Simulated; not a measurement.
Gas-phase electronic energies from the program, PBE0-D4/def2-TZVP geometries. CCSD(T)/CBS is the MP2 limit (def2-TZVPP, def2-QZVPP) plus CCSD(T) − MP2 in def2-TZVPP, frozen cores. This one scheme is used for every species. Elements past krypton have def2 core potentials. For In outer-core shells are correlated without core-valence functions, which leaves a few kJ/mol of doubt a bond. One conformer a species, not always the lowest.

Reaction (redistribution): `C[O][In]([CH3])[O]C` + `COB(O)S` → `C[O][In]([CH3])[SH]` + `COB(O)OC`

```csv
level,ΔE (kJ/mol)
SCS-MP2/def2-TZVPP,-131.9
SCS-MP2/def2-QZVPP,-130.3
```

What does CCSD(T)/CBS give? (Estimate.)

Computed: -130.3 kJ/mol. The listed levels differ from it by -1.6, 0.0 kJ/mol.

Largest T1 diagnostic among the species: 0.015.

From PBE to PBE0 (25 % exact exchange), in def2-TZVPP and without D4, ΔE moves by −11.2 kJ/mol. The D4 term adds +3.6 kJ/mol with B3LYP and +1.8 kJ/mol with PBE0; it sums over pairs of atoms, weighted by their polarisabilities, and B3LYP, whose exchange is more repulsive, gets the larger term.

B3LYP here is the variant with VWN-RPA as its local correlation; programs differ in this.

CCSD(T)/CBS has its own doubt, a few kJ/mol and more with outer-core shells, so smaller differences from it don't rank the levels.

Wall-clock times of runs on species here: PBE0-D4/def2-TZVP vibrational analysis (3 runs), 90 s to 5.5 min each. They ran on 2 to 4 threads of AMD EPYC 7R13 or Intel Xeon 6975P-C, plus one NVIDIA H100 GPU for 2 of the runs. Shared hosts and GPUs; development build.
